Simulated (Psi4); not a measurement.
Al₂Br₆, singlet, geometry from GFN2-xTB (such geometries of metal compounds can be far from the true shape); HF/STO-3G (Psi4 1.11).

Input for Psi4:
```
memory 2 GB

molecule {
0 1
Al    1.76634901   -0.01574211   -0.03442948
Al   -1.73190687   -0.00335535   -0.00237179
Br    0.02320804    1.74316267   -0.03587560
Br    2.71911860    0.00299262    1.99039417
Br    2.66412373   -0.04103957   -2.08418245
Br    0.01112647   -1.76187084    0.01362717
Br   -2.64733679    0.03533373    2.03921336
Br   -2.66715611   -0.03558761   -2.03533780
}

set {
  basis sto-3g
  cholesky_tolerance 1e-3
  scf_type cd
}

energy('scf')
print_variables()
```

It wrote (shortened):

```
   => Loading Basis Set <=

    Name: STO-3G
    Role: ORBITAL
    Keyword: BASIS

         ---------------------------------------------------------
                                   SCF
               by Justin Turney, Rob Parrish, Andy Simmonett
                          and Daniel G. A. Smith
                              RHF Reference
         ---------------------------------------------------------

  ==> Geometry <==

    Molecular point group: c1
    Full point group: C1

    Geometry (in Angstrom), charge = 0, multiplicity = 1:

       Center              X                  Y                   Z               Mass
    ------------   -----------------  -----------------  -----------------  -----------------
         AL           1.749164218852    -0.006235778140    -0.015765919079    26.981538530000
         AL          -1.749091661148     0.006150981860     0.016291770921    26.981538530000
         BR           0.006023248852     1.752669001860    -0.017212039079    78.918337600000
         BR           2.701933808852     0.012498951860     2.009057730921    78.918337600000
         BR           2.646938938852    -0.031533238140    -2.065518889079    78.918337600000
         BR          -0.006058321148    -1.752364508140     0.032290730921    78.918337600000
         BR          -2.664521581148     0.044840061860     2.057876920921    78.918337600000
         BR          -2.684340901148    -0.026081278140    -2.016674239079    78.918337600000

  Running in c1 symmetry.

  Rotational constants: A =      0.00939  B =      0.00580  C =      0.00451 [cm^-1]
  Rotational constants: A =    281.47366  B =    173.78198  C =    135.35135 [MHz]
  Nuclear repulsion = 3348.546616062882549

  Charge       = 0
  Multiplicity = 1
  Electrons    = 236
  Nalpha       = 118
  Nbeta        = 118

  ==> Algorithm <==

  SCF Algorithm Type is CD.
  DIIS enabled.
  MOM disabled.
  Fractional occupation disabled.
  Guess Type is SAD.
  Energy threshold   = 1.00e-06
  Density threshold  = 1.00e-06
  Integral threshold = 1.00e-12

  ==> Primary Basis <==

  Basis Set: STO-3G
    Blend: STO-3G
    Number of shells: 58
    Number of basis functions: 126
    Number of Cartesian functions: 132
    Spherical Harmonics?: true
    Max angular momentum: 2

  ==> Integral Setup <==

  ==> CDJK: Cholesky-decomposed J/K Matrices <==

    J tasked:                     Yes
    K tasked:                     Yes
    wK tasked:                     No
[...]
     A        126     126
   -------------------------
    Total     126     126
   -------------------------

  ==> Iterations <==

                        Total Energy        Delta E     RMS |[F,P]|

   @RHF iter SAD: -15736.67928329031383   -1.57367e+04   0.00000e+00
   @RHF iter   1: -15746.07982955775151   -9.40055e+00   5.09439e-03 DIIS/ADIIS
   @RHF iter   2: -15746.51223712798128   -4.32408e-01   1.39619e-03 DIIS/ADIIS
   @RHF iter   3: -15746.53561219669609   -2.33751e-02   1.62626e-04 DIIS/ADIIS
   @RHF iter   4: -15746.53630240011444   -6.90203e-04   2.74609e-05 DIIS
   @RHF iter   5: -15746.53632732014921   -2.49200e-05   4.18045e-06 DIIS
   @RHF iter   6: -15746.53632786855815   -5.48409e-07   3.61508e-07 DIIS
  Energy and wave function converged.

  ==> Post-Iterations <==

    Orbital Energies [Eh]
    ---------------------

    Doubly Occupied:

[...]
     118A     -0.328207

    Virtual:

[...]
    Final Occupation by Irrep:
              A
    DOCC [   118 ]
    NA   [   118 ]
    NB   [   118 ]

  @RHF Final Energy: -15746.53632786855815

   => Energetics <=

    Nuclear Repulsion Energy =           3348.5466160628825492
    One-Electron Energy =              -28733.6111483260974637
    Two-Electron Energy =                9638.5282043946572230
    Total Energy =                     -15746.5363278685581463

Computation Completed

Properties will be evaluated at   0.000000,   0.000000,   0.000000 [a0]

Properties computed using the SCF density matrix

 Multipole Moments:

 ------------------------------------------------------------------------------------
     Multipole            Electronic (a.u.)      Nuclear  (a.u.)        Total (a.u.)
 ------------------------------------------------------------------------------------

 L = 1.  Multiply by 2.5417464519 to convert [e a0] to [Debye]
 Dipole X            :          0.0029081            0.0001417            0.0030498
 Dipole Y            :         -0.0001505           -0.0001657           -0.0003161
 Dipole Z            :          0.0058242            0.0010273            0.0068515
 Magnitude           :                                                    0.0075063

 ------------------------------------------------------------------------------------

  Variable Map:
  ----------------------------------------------------------------------------
[...]
  Array Variable Map:
  ----------------------------------------------------------------------------
[...]
[...]
```
